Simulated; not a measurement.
Bond length: PBE against PBE0 for 16 species with Si–H bonds (Å; each level at its own relaxed geometries; where no basis is named, def2-TZVP; DFT functionals carry a dispersion term only where D3 is named).

| species | quantity | PBE | PBE0 | PBE − PBE0 |
|---|---|---|---|---|
| Ge2H10Si2, [SiH3][GeH]([SiH3])[GeH3] (Cs), singlet | mean Si–H bond | 1.496 | 1.487 | +0.009 |
| C2H9NSi (SMILES CCN[SiH3]), singlet | mean Si–H bond | 1.499 | 1.490 | +0.009 |
| cyclotrisilazane, singlet | mean Si–H bond | 1.498 | 1.489 | +0.009 |
| Cl3H5Si3, [SiH3][SiH2][Si](Cl)(Cl)Cl (Cs), singlet | mean Si–H bond | 1.496 | 1.487 | +0.009 |
| C2H6Si (SMILES C=C[SiH3]), singlet | mean Si–H bond | 1.497 | 1.488 | +0.009 |
| C2H5ClSi (SMILES C=C([SiH3])Cl), singlet | mean Si–H bond | 1.494 | 1.485 | +0.009 |
| F2H4OSi2 (SMILES O[Si@@H](F)[SiH2]F), singlet | mean Si–H bond | 1.494 | 1.484 | +0.010 |
| H4O3Si2 (SMILES O[SiH]1O[SiH2]O1), singlet | mean Si–H bond | 1.486 | 1.476 | +0.010 |
| FH5O2Si2 (SMILES O[SiH2][Si@H](O)F), singlet | mean Si–H bond | 1.497 | 1.487 | +0.010 |
| ClH5OSi2, [SiH3]O[SiH2]Cl (C1), singlet | mean Si–H bond | 1.491 | 1.481 | +0.010 |
| CH4Cl2Si2, [SiH2]=C[SiH](Cl)Cl (Cs), singlet | mean Si–H bond | 1.488 | 1.478 | +0.010 |
| Cl2H4OSi2 (SMILES [SiH3]O[SiH](Cl)Cl), singlet | mean Si–H bond | 1.488 | 1.479 | +0.010 |
| FH5OSi2, F[SiH2]O[SiH3] (C1), singlet | mean Si–H bond | 1.491 | 1.481 | +0.010 |
| CH8OSi2, C[SiH2]O[SiH3] (Cs), singlet | mean Si–H bond | 1.497 | 1.487 | +0.010 |
| [C4H5Si]+ (five-membered ring, SMILES C1=C[SiH+]C=C1), singlet | mean Si–H bond | 1.487 | 1.475 | +0.012 |
| Cl3H3Si3, Cl[Si@@H]1[SiH2][Si]1(Cl)Cl (C1), singlet | mean Si–H bond | 1.497 | 1.486 | +0.012 |

Over these rows PBE lies above PBE0 in 16 and below it in 0. Mean signed difference +0.010 Å (median +0.010), mean absolute 0.010 Å. Range: +0.009 (Ge2H10Si2, [SiH3][GeH]([SiH3])[GeH3] (Cs), singlet) to +0.012 ([C4H5Si]+, singlet); nearest: Ge2H10Si2, [SiH3][GeH]([SiH3])[GeH3] (Cs), singlet; C2H9NSi (SMILES CCN[SiH3]), singlet; cyclotrisilazane, singlet; Cl3H5Si3, [SiH3][SiH2][Si](Cl)(Cl)Cl (Cs), singlet; C2H6Si (SMILES C=C[SiH3]), singlet; C2H5ClSi (SMILES C=C([SiH3])Cl), singlet.

PBE0 is itself an approximate functional, so these are differences between two approximations. How the rows were picked: each rests on the lowest structure that PBE0 found for a species, here main-group singlets alone whose bonds of this kind lie within 0.06 Å of each other, and only if it has the bonds drawn (isomer and cluster sets apart). 154 such values of this class stand on points that pass the checks (modes over 15 cm⁻¹, clear bonding, no singlet with degenerate open orbitals and, where defined, T1 under 0.022 for singlets or 0.03 for open shells and <S²> within 0.1 of the pure value); species with a large T1 in CCSD(T) are not taken. For 148 of them PBE reaches like points (same bonds, angles within 12°, torsions within 30°, angle sums at three-coordinate atoms within 8°) that pass too; the other 6 are left out, so the spread may be understated. These 16, one a species, are a random draw from those not tabulated elsewhere. Differences are taken before rounding.
